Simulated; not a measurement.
Nudged elastic band run: BH7O2Si

The input (input.yaml):

```yaml
crystal:
  periodic: [false, false, false]
  atoms:
    - { symbol: B, position_ang: [0.076371, -1.039335, -0.50698] }
    - { symbol: H, position_ang: [-0.479486, -2.00532, -0.023941] }
    - { symbol: O, position_ang: [1.302857, -1.130134, -1.110317] }
    - { symbol: H, position_ang: [1.627061, -2.04829, -1.083372] }
    - { symbol: O, position_ang: [-0.49721, 0.20876, -0.476507] }
    - { symbol: H, position_ang: [-1.362918, 0.180664, -0.029871] }
    - { symbol: Si, position_ang: [-0.066519, 2.958119, 1.38651] }
    - { symbol: H, position_ang: [-0.043274, 4.180574, 2.257532] }
    - { symbol: H, position_ang: [0.621346, 3.256191, 0.093354] }
    - { symbol: H, position_ang: [-1.500523, 2.588043, 1.140188] }
    - { symbol: H, position_ang: [0.622497, 1.840425, 2.106804] }
basis:
  gaussian: { orbitals: "6-31G*" }
hamiltonian:
  xc: pbe
neb:
  order_check: false
  images: 9
  f_tol: 0.03
  max_iterations: 60
  final_atoms:
    - { symbol: B, position_ang: [0.36996579, 0.72838639, -0.36276178] }
    - { symbol: H, position_ang: [-1.25367438, -1.08213335, 2.37047149] }
    - { symbol: O, position_ang: [1.45379232, 0.42221027, -1.15419651] }
    - { symbol: H, position_ang: [1.50972994, -0.52630856, -1.39935835] }
    - { symbol: O, position_ang: [-0.57914683, -0.17978673, 0.05742515] }
    - { symbol: H, position_ang: [-0.41250058, -1.09687124, -0.24975542] }
    - { symbol: Si, position_ang: [0.17910398, 2.66392812, 0.24892377] }
    - { symbol: H, position_ang: [1.15178129, 2.96184069, 1.35787675] }
    - { symbol: H, position_ang: [0.47767424, 3.62693006, -0.86574768] }
    - { symbol: H, position_ang: [-1.19857793, 2.96395149, 0.7659401] }
    - { symbol: H, position_ang: [-1.39794582, -1.49245015, 2.98458249] }
  initial_path:
    images:
      - { positions_ang: [[0.076371, -1.039335, -0.50698], [-0.479486, -2.00532, -0.023941], [1.302857, -1.130134, -1.110317], [1.627061, -2.04829, -1.083372], [-0.49721, 0.20876, -0.476507], [-1.362918, 0.180664, -0.029871], [-0.066519, 2.958119, 1.38651], [-0.043274, 4.180574, 2.257532], [0.621346, 3.256191, 0.093354], [-1.500523, 2.588043, 1.140188], [0.622497, 1.840425, 2.106804]] }
      - { positions_ang: [[0.06279011, -0.83167754, -0.40519525], [-0.38758663, -1.60358068, 0.28918209], [1.29076172, -0.90406427, -1.02432946], [1.61114931, -1.82889516, -1.03208425], [-0.63764679, 0.16573582, -0.52630294], [-1.43245907, -0.02623434, -0.12868942], [-0.03511306, 2.7933043, 1.2505978], [0.09374629, 3.78052898, 2.21763346], [0.68496742, 3.18726628, 0.03645215], [-1.45166522, 2.6099965, 1.05453949], [0.50125793, 1.64731712, 2.02159631]] }
      - { positions_ang: [[0.04920921, -0.62402009, -0.3034105], [-0.29568726, -1.20184136, 0.60230519], [1.27866644, -0.67799454, -0.93834191], [1.59523763, -1.60950032, -0.9807965], [-0.77808358, 0.12271163, -0.57609888], [-1.50200015, -0.23313268, -0.22750783], [-0.00370712, 2.6284896, 1.11468561], [0.23076658, 3.38048396, 2.17773492], [0.74858885, 3.11834156, -0.02044971], [-1.40280745, 2.63195, 0.96889099], [0.38001886, 1.45420923, 1.93638863]] }
      - { positions_ang: [[0.03562832, -0.41636263, -0.20162575], [-0.20378789, -0.80010204, 0.91542828], [1.26657115, -0.45192481, -0.85235437], [1.57932594, -1.39010548, -0.92950875], [-0.91852037, 0.07968745, -0.62589481], [-1.57154122, -0.44003102, -0.32632625], [0.02769882, 2.4636749, 0.97877341], [0.36778687, 2.98043893, 2.13783639], [0.81221027, 3.04941684, -0.07735156], [-1.35394967, 2.6539035, 0.88324248], [0.25877979, 1.26110135, 1.85118094]] }
      - { positions_ang: [[0.02204742, -0.20870517, -0.099841], [-0.11188852, -0.39836271, 1.22855137], [1.25447587, -0.22585509, -0.76636682], [1.56341425, -1.17071063, -0.87822101], [-1.05895716, 0.03666327, -0.67569075], [-1.6410823, -0.64692936, -0.42514467], [0.05910476, 2.2988602, 0.84286122], [0.50480716, 2.58039391, 2.09793785], [0.87583169, 2.98049213, -0.13425342], [-1.3050919, 2.675857, 0.79759397], [0.13754072, 1.06799347, 1.76597326]] }
      - { positions_ang: [[0.00846653, -0.00104772, 0.00194375], [-0.01998915, 0.00337661, 1.54167447], [1.24238059, 0.00021464, -0.68037928], [1.54750257, -0.95131579, -0.82693326], [-1.19939395, -0.00636092, -0.72548669], [-1.71062337, -0.8538277, -0.52396308], [0.0905107, 2.1340455, 0.70694902], [0.64182745, 2.18034889, 2.05803931], [0.93945312, 2.91156741, -0.19115527], [-1.25623412, 2.69781049, 0.71194546], [0.01630164, 0.87488558, 1.68076557]] }
      - { positions_ang: [[0.08076638, 0.14483911, -0.07099736], [-0.2667262, -0.21372538, 1.70743387], [1.28466294, 0.08461377, -0.77514272], [1.53994804, -0.86631435, -0.94141828], [-1.07534453, -0.04104608, -0.56890432], [-1.45099881, -0.90243641, -0.46912155], [0.10822936, 2.24002202, 0.61534397], [0.74381822, 2.33664725, 1.9180068], [0.84709734, 3.05463994, -0.32607375], [-1.24470288, 2.75103869, 0.72274439], [-0.26654785, 0.40141844, 1.94152895]] }
      - { positions_ang: [[0.15306623, 0.29072593, -0.14393847], [-0.51346324, -0.43082737, 1.87319328], [1.32694528, 0.16901289, -0.86990617], [1.53239352, -0.7813129, -1.0559033], [-0.95129511, -0.07573124, -0.41232195], [-1.19137426, -0.95104511, -0.41428002], [0.12594801, 2.34599855, 0.52373892], [0.84580898, 2.49294561, 1.77797429], [0.75474156, 3.19771247, -0.46099224], [-1.23317164, 2.80426689, 0.73354332], [-0.54939734, -0.07204871, 2.20229234]] }
      - { positions_ang: [[0.22536608, 0.43661275, -0.21687957], [-0.76020029, -0.64792937, 2.03895268], [1.36922763, 0.25341202, -0.96466962], [1.52483899, -0.69631145, -1.17038831], [-0.82724568, -0.11041641, -0.25573959], [-0.9317497, -0.99965382, -0.35943849], [0.14366667, 2.45197507, 0.43213387], [0.94779975, 2.64924397, 1.63794177], [0.66238579, 3.340785, -0.59591072], [-1.22164041, 2.85749509, 0.74434225], [-0.83224683, -0.54551586, 2.46305572]] }
      - { positions_ang: [[0.29766594, 0.58249957, -0.28982068], [-1.00693734, -0.86503136, 2.20471208], [1.41150998, 0.33781114, -1.05943306], [1.51728446, -0.61131001, -1.28487333], [-0.70319626, -0.14510157, -0.09915722], [-0.67212514, -1.04826253, -0.30459696], [0.16138532, 2.5579516, 0.34052882], [1.04979052, 2.80554233, 1.49790926], [0.57003001, 3.48385753, -0.7308292], [-1.21010917, 2.91072329, 0.75514117], [-1.11509633, -1.018983, 2.72381911]] }
      - { positions_ang: [[0.36996579, 0.72838639, -0.36276178], [-1.25367438, -1.08213335, 2.37047149], [1.45379232, 0.42221027, -1.15419651], [1.50972994, -0.52630856, -1.39935835], [-0.57914683, -0.17978673, 0.05742515], [-0.41250058, -1.09687124, -0.24975542], [0.17910398, 2.66392812, 0.24892377], [1.15178129, 2.96184069, 1.35787675], [0.47767424, 3.62693006, -0.86574768], [-1.19857793, 2.96395149, 0.7659401], [-1.39794582, -1.49245015, 2.98458249]] }
```

Run as:

```bash
$ dft run input.yaml --threads 1 --pin off --max-ram 2048MiB --backend cpu --events-out ev --progress --plain --runs-dir out
```

Output, in part (warnings, iteration lines, the closing report on the highest movable image, with atoms numbered from 0):

```
NEB end point (image 0): max|allowed force component| = 2.782e-2 eV/Å (the criterion of neb.relax_end_points is 1.000e-2)
NEB end point (image 10): max|allowed force component| = 2.325e-2 eV/Å (the criterion of neb.relax_end_points is 1.000e-2)
NEB iter   1: max|band force component| = 3.482e1 eV/Å  barrier→ = 5.9121 eV  barrier← = 5.4179 eV  Δτ_max = 0.2000 Å  (279 SCF iters)
NEB iter   2: max|band force component| = 3.319e0 eV/Å  barrier→ = 3.4053 eV  barrier← = 2.9112 eV  Δτ_max = 0.2000 Å  (286 SCF iters)
NEB iter   3: max|band force component| = 1.888e0 eV/Å  barrier→ = 2.6934 eV  barrier← = 2.1993 eV  Δτ_max = 0.1977 Å  (280 SCF iters)
NEB iter   4: max|band force component| = 1.078e0 eV/Å  barrier→ = 2.5535 eV  barrier← = 2.0594 eV  Δτ_max = 0.2000 Å  (262 SCF iters)
NEB iter   5: max|band force component| = 2.288e0 eV/Å  barrier→ = 2.4721 eV  barrier← = 1.9779 eV  Δτ_max = 0.1016 Å  (250 SCF iters)
NEB iter   6: max|band force component| = 5.723e-1 eV/Å  barrier→ = 2.4107 eV  barrier← = 1.9165 eV  Δτ_max = 0.1785 Å  (248 SCF iters)
NEB iter   7: max|band force component| = 6.080e-1 eV/Å  barrier→ = 2.4678 eV  barrier← = 1.9737 eV  Δτ_max = 0.0911 Å  (251 SCF iters)
NEB iter   8: max|band force component| = 5.479e-1 eV/Å  barrier→ = 2.4002 eV  barrier← = 1.9061 eV  Δτ_max = 0.0907 Å  (250 SCF iters)
NEB iter   9: max|band force component| = 6.702e-1 eV/Å  barrier→ = 2.2772 eV  barrier← = 1.7831 eV  CI = image 5  Δτ_max = 0.0895 Å  (240 SCF iters)
NEB iter  10: max|band force component| = 5.597e-1 eV/Å  barrier→ = 2.3785 eV  barrier← = 1.8844 eV  CI = image 5  Δτ_max = 0.0908 Å  (242 SCF iters)
NEB iter  11: max|band force component| = 5.562e-1 eV/Å  barrier→ = 2.4029 eV  barrier← = 1.9088 eV  CI = image 5  Δτ_max = 0.0892 Å  (249 SCF iters)
NEB iter  12: max|band force component| = 2.648e-1 eV/Å  barrier→ = 2.3973 eV  barrier← = 1.9032 eV  CI = image 5  Δτ_max = 0.1278 Å  (241 SCF iters)
NEB iter  13: max|band force component| = 2.667e-1 eV/Å  barrier→ = 2.3841 eV  barrier← = 1.8900 eV  CI = image 5  Δτ_max = 0.0639 Å  (247 SCF iters)
NEB iter  14: max|band force component| = 1.628e-1 eV/Å  barrier→ = 2.3774 eV  barrier← = 1.8833 eV  CI = image 5  Δτ_max = 0.0640 Å  (248 SCF iters)
NEB iter  15: max|band force component| = 8.740e-2 eV/Å  barrier→ = 2.3712 eV  barrier← = 1.8771 eV  CI = image 5  Δτ_max = 0.1279 Å  (248 SCF iters)
NEB iter  16: max|band force component| = 1.093e-1 eV/Å  barrier→ = 2.3601 eV  barrier← = 1.8659 eV  CI = image 5  Δτ_max = 0.0640 Å  (238 SCF iters)
NEB iter  17: max|band force component| = 9.322e-2 eV/Å  barrier→ = 2.3554 eV  barrier← = 1.8613 eV  CI = image 5  Δτ_max = 0.0638 Å  (233 SCF iters)
NEB iter  18: max|band force component| = 9.445e-2 eV/Å  barrier→ = 2.3516 eV  barrier← = 1.8575 eV  CI = image 5  Δτ_max = 0.0639 Å  (245 SCF iters)
NEB iter  19: max|band force component| = 9.775e-2 eV/Å  barrier→ = 2.3488 eV  barrier← = 1.8547 eV  CI = image 5  Δτ_max = 0.0639 Å  (239 SCF iters)
NEB iter  20: max|band force component| = 9.825e-2 eV/Å  barrier→ = 2.3470 eV  barrier← = 1.8529 eV  CI = image 5  Δτ_max = 0.0639 Å  (237 SCF iters)
NEB iter  21: max|band force component| = 9.469e-2 eV/Å  barrier→ = 2.3462 eV  barrier← = 1.8521 eV  CI = image 5  Δτ_max = 0.0639 Å  (236 SCF iters)
NEB iter  22: max|band force component| = 7.505e-2 eV/Å  barrier→ = 2.3461 eV  barrier← = 1.8520 eV  CI = image 5  Δτ_max = 0.0628 Å  (243 SCF iters)
NEB iter  23: max|band force component| = 6.855e-2 eV/Å  barrier→ = 2.3460 eV  barrier← = 1.8518 eV  CI = image 5  Δτ_max = 0.0335 Å  (243 SCF iters)
NEB iter  24: max|band force component| = 3.381e-2 eV/Å  barrier→ = 2.3458 eV  barrier← = 1.8517 eV  CI = image 5  Δτ_max = 0.0283 Å  (235 SCF iters)
NEB iter  25: max|band force component| = 2.698e-2 eV/Å  barrier→ = 2.3456 eV  barrier← = 1.8515 eV  CI = image 5  Δτ_max = 0.0080 Å  (228 SCF iters)
NEB iter  26: max|band force component| = 2.698e-2 eV/Å  barrier→ = 2.3453 eV  barrier← = 1.8512 eV  CI = image 5  Δτ_max = 0.0000 Å  (266 SCF iters)
Total energy: -12750.90599620 eV, -468.5871524860 hartree
Atom 0 at     0.030655     0.185135     0.166922 Å, force    -0.002523     0.027451    -0.009521 eV/Å
Atom 1 at    -0.338474    -0.570898     1.256340 Å, force    -0.004583    -0.001601     0.010176 eV/Å
Atom 2 at     1.399511    -0.080784    -0.120965 Å, force     0.003086    -0.002376     0.011291 eV/Å
Atom 3 at     1.501224    -0.981495    -0.484002 Å, force    -0.000756     0.002013    -0.009494 eV/Å
Atom 4 at    -1.059380     0.149012    -0.753605 Å, force     0.012132    -0.015671     0.000384 eV/Å
Atom 5 at    -1.347698    -0.767401    -0.923756 Å, force    -0.009166     0.004668    -0.000512 eV/Å
Atom 6 at     0.072040     2.276053     0.771378 Å, force     0.000983    -0.005624    -0.003798 eV/Å
Atom 7 at     1.197009     2.656737     1.688594 Å, force    -0.000137     0.000016    -0.000713 eV/Å
Atom 8 at     0.302685     2.862049    -0.587858 Å, force    -0.000553     0.000273    -0.000135 eV/Å
Atom 9 at    -1.213409     2.812916     1.333329 Å, force     0.000381    -0.000037     0.000272 eV/Å
Atom 10 at    -0.243961     0.448373     1.407023 Å, force     0.001137    -0.009112     0.002051 eV/Å
Dipole moment:    -0.130734    -0.532352     0.117313 e Å
```

The run converged. The band force fell under the threshold earlier too, but the program's further tests of the path sent the band on. Neighbouring images differ by up to 1.8 eV, so the band resolves the path poorly. A vibrational analysis at the climbing image gives 2 clearly imaginary modes (1002i, 57i cm⁻¹): a point of higher order. A lower path may pass nearby, or the ends, which weren't checked, may share the extra mode. The orbitals stay closed-shell, which can raise the energy where a bond breaks towards radicals; this wasn't checked here.

Final band (atoms are numbered from 1 in the order of the input):

```
image  path coordinate (Å)  energy (kJ/mol)  B1–H2 (Å)  Si7–H11 (Å)  B1–Si7 (Å)
    0                 0.00              0.0       1.21         1.50        4.43
    1                 1.35              0.9       1.21         1.50        4.03
    2                 2.71              3.5       1.21         1.50        3.82
    3                 4.06             15.6       1.21         1.49        3.35
    4                 5.41             49.0       1.21         1.50        2.96
    5                 6.76            226.3       1.38         1.96        2.18
    6                 7.85             84.6       2.34         2.64        2.03
    7                 8.95             52.1       3.09         3.42        2.04
    8                10.05             49.6       3.04         4.14        2.04
    9                11.15             47.9       3.33         4.77        2.04
   10                12.25             47.7       3.66         5.22        2.04
```

The run took 5.5 min on 1 thread of Intel(R) Xeon(R) 6975P-C (Granite Rapids) (shared host), peak memory 0.13 GiB.
